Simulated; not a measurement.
Starting geometry of a relaxation: C2H6Cl2Si2, drawn as Cl[C]C[SiH2][SiH2]Cl.

```xyz
12

C      2.5344    -0.9538    -0.0492
Cl     3.4904     0.5303     0.2152
Cl    -3.1656     1.5518    -1.1378
Si    -1.9995     0.3742     0.1411
Si     0.0792     0.2457    -0.6613
C      1.1178    -0.8083     0.4855
H     -2.5729    -0.9770     0.2273
H     -1.9681     0.9822     1.4795
H      0.6495     1.5981    -0.7481
H      0.0495    -0.3639    -1.9989
H      0.6552    -1.8149     0.5436
H      1.1299    -0.3644     1.5031
```
Charge 0, spin multiplicity 1.

Level of theory: PBE0/def2-TZVP, restricted.

After 43 energy evaluations the energy has fallen by 2.66 eV and it rearranges, SMILES C=C(Cl)[SiH2][SiH2]Cl. Against the intended bonding: No longer counted as bonds: Si5–C6 (1.87 → 2.86 Å). Newly counted as bonds: C1–Si5 (2.80 → 1.87 Å). The end point (C1): minimum.

Final geometry:
```xyz
12

C      1.2914    -0.3563     0.4237
Cl     1.7591     0.8506     1.5921
Cl    -3.2139     1.4954    -1.3764
Si    -1.8942     0.9787     0.1273
Si     0.0989     0.2626    -0.8820
C      1.7551    -1.5950     0.5252
H     -2.5185    -0.1063     0.9257
H     -1.6987     2.1705     0.9880
H      0.7126     1.3989    -1.6169
H     -0.1819    -0.8579    -1.8188
H      1.4589    -2.3403    -0.2045
H      2.4309    -1.9009     1.3166
```

Another start of this set ends 1.33 eV lower at this level (C=[SiH]C[SiH](Cl)Cl; C1). Bonds are judged by distance (1.2 times the sum of covalent radii, 1.32 for bridging hydrogen, 1.5 where pieces are held stiffly; atoms across a flat four-ring of two O, N, S or halogen bridges, and doubly bridged s-block atoms, are not joined).
